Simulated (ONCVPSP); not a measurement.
## Cutoff test, thulium (Tm), ONCV

* Element: Tm (Z = 69)
* Generator: ONCVPSP 4.0.1
* Type: optimised norm-conserving Vanderbilt (ONCV)
* Functional: PBE
* Relativity: scalar-relativistic
* Frozen core: [Kr] 4d10
* Valence charge: 23
* Reference configuration: 4f13 5s2 5p6 6s2
* Partial waves: 5s+6s: rc 2.40 bohr, ncon 4, nbas 7, qcut 5.2 1/bohr, 2 projectors; 5p: rc 2.30 bohr, ncon 4, nbas 7, qcut 5.2 1/bohr, 2 projectors, debl 1.9 Ha; d scattering state at 0.37 Ha: rc 2.35 bohr, ncon 5, nbas 9, qcut 4.9 1/bohr, 3 projectors, debl 4 Ha; 4f: rc 1.20 bohr, ncon 4, nbas 8, qcut 13.3 1/bohr, 2 projectors, debl 3.6 Ha
* Local potential: polynomial inside 1.00 bohr (lpopt 5, dvloc0 2 Ha)
* Core correction: none

In the d channel the program set the typed energies aside and used 0.050, 4.050, 8.050 Ha.

For each optimised wave give the share of its norm inside rc, the residual kinetic energy above qcut (Ha) and the cutoffs (Ha) for errors of 10, 1, 0.1 and 0.01 mHa per electron.

| wave | norm inside rc | residual KE | 10 mHa | 1 mHa | 0.1 mHa | 0.01 mHa |
| --- | --- | --- | --- | --- | --- | --- |
| 5s | 0.988 | 5.2e-07 | 3.5 | 5.1 | 9.1 | 11.2 |
| 6s | 0.108 | 3.8e-06 | 2.7 | 5.7 | 10.3 | 12.5 |
| 5p | 0.925 | 5.3e-07 | 6.6 | 8.8 | 10.5 | 11.9 |
| p projector 2 | 0.127 | 1.5e-05 | 5.9 | 7.9 | 9.4 | 17.4 |
| d projector 1 | 0.589 | 7.7e-05 | 7.1 | 9.6 | 11.8 | 29.2 |
| d projector 2 | 0.180 | 2.8e-03 | 10.0 | 14.3 | 37.2 | 63.9 |
| d projector 3 | 0.106 | 5.3e-02 | 13.1 | 14.7 | 35.0 | 76.4 |
| 4f | 0.841 | 2.7e-04 | 73.3 | 82.3 | 175.1 | not reached |
| f projector 2 | 0.077 | 5.2e-04 | 73.4 | 84.9 | 158.2 | 239.2 |

The occupied waves need 82 Ha and 175 Ha for 1 and 0.1 mHa. Note: ghosts flagged at negative energy: s at -45.9 eV; GHOST(+) flagged for p at 120.5 eV. A true bound ghost makes a file unfit for plane-wave use. Tests left out (the all-electron energies of this program are off by 10 to 40 meV for near-neutral 4f atoms).

Timing: the ONCVPSP run behind this took 7.9 s on one thread (processor not recorded).
